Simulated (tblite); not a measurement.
Species: C₆H₁₁FO₂Si.
Z-matrix (Å and degrees, GFN2-xTB geometry), rows numbered from 1:
```
C 
O   1  1.4010
C   2  1.4117  1  112.70
C   3  1.4893  2  109.93  1  -177.42
C   4  1.3358  3  130.78  2  -139.99
F   5  1.3584  4  125.88  3     1.07
Si  5  1.8972  4   95.20  3   179.13
O   7  1.6137  5  120.05  4   105.09
C   8  1.4005  7  130.46  5    92.24
C   4  1.5113  3  125.53  2    41.32
H   1  1.0983  2  111.29  3    62.61
H   1  1.0979  2  111.44  3   -58.65
H   1  1.0883  2  106.73  3  -178.03
H   3  1.1062  2  109.58  1   -57.44
H   3  1.1024  2  110.48  1    61.01
H   7  1.4597  5  115.03  4  -114.89
H   9  1.0902  8  107.83  7   169.12
H   9  1.0915  8  110.42  7   -71.43
H   9  1.0915  8  110.90  7    49.29
H  10  1.0874  4  112.52  3    61.65
H  10  1.0859  4  111.92  3   -59.92
```

Computed with GFN2-xTB (tblite): harmonic, unscaled wavenumbers at the GFN2-xTB geometry, gas phase. Errors from tens to a few hundred cm⁻¹ against measured bands are possible. Modes of hydrogen on silicon can be 10 to 20 % off. One conformer, not necessarily the lowest.

Harmonic wavenumbers (cm⁻¹): 31.1, 49.4, 73.3, 84.3, 89.9, 108.4, 154.0, 209.3, 221.9, 235.2, 263.2, 311.3, 333.8, 418.4, 466.0, 528.8, 569.5, 650.3, 686.8, 728.6, 762.2, 823.4, 896.0, 959.7, 1006.5, 1065.0, 1112.9, 1123.6, 1125.9, 1135.1, 1138.2, 1151.6, 1164.3, 1174.5, 1208.1, 1270.7, 1334.6, 1409.2, 1410.1, 1461.9, 1466.4, 1470.8, 1474.3, 1479.3, 1493.0, 1682.8, 2282.6, 2789.1, 2854.8, 2883.1, 2909.5, 2964.8, 2974.4, 2996.5, 3001.9, 3027.1, 3030.4.

A = 2520, B = 514.1, C = 453.3 MHz; mass 162.051 u (most abundant isotopes); point group C1, symmetry number 1.

Q: Zero-point energy?

A: Half the sum of the wavenumbers: 34864 cm⁻¹ = 417.07 kJ/mol.

Q: Entropy at 500 K, 1 bar (ideal gas, RRHO, classical rotation)?

A: Translation 183.06, rotation 134.82, vibration 283.18: S = 601.1 J/(mol K).

Q: And Cp and H(500 K) − H(0)?

A: Cp = 273.34 J/(mol K), of which vibrations give 240.08 (their classical limit is 57 R = 473.9); H(500 K) − H(0) = 83.62 kJ/mol without the zero-point energy, 66.99 from vibrations.

Q: Blend soft modes into free rotors: weight 1/[1 + (100 cm⁻¹/ν̃)⁴] for the oscillator and the rest for a rotor with moment μB/(μ + B), μ = h/(8π²ν), B = 10⁻⁴⁴ kg m². What vibrational entropy results?

A: 253.19 J/(mol K) in place of 283.18, which changes −T·S at 500 K by +15.00 kJ/mol.

Q: How do the functions run with temperature in this model?

A: 
```tsv
T (K)	S (J/(mol K))	Cp (J/(mol K))	H − H(0) (kJ/mol)	G − H(0) (kJ/mol)	ln q(vib)
150	374.8	127.5	12.74	-43.49	5.45
250	450.0	170.4	27.63	-84.86	9.37
298.15	481.8	191.7	36.35	-107.30	11.12
400	544.3	235.4	58.13	-159.61	14.65
600	653.8	305.2	112.59	-279.69	21.10
900	791.5	372.9	215.16	-497.19	29.86
```

q(vib) and H(0) count from the zero-point level.

Q: What must be added to the electronic energy to get the Gibbs energy at 500 K and 1 bar?

A: ZPE + [H(500 K) − H(0)] − T·S = 417.07 + 83.62 − 300.53 = 200.16 kJ/mol.

Hindered rotation and anharmonicity are outside this model. Other conformers, if any are populated, would add a mixing term that is left out. The structure is chiral; the term R ln 2 for an equal mix with its mirror image is left out.

Time and hardware: the GFN2-xTB harmonic vibrations run behind this (21 atoms in its input) took 1.7 s (wall time) on one thread of Arm Neoverse N1. The host was shared with other jobs, which can slow a run.
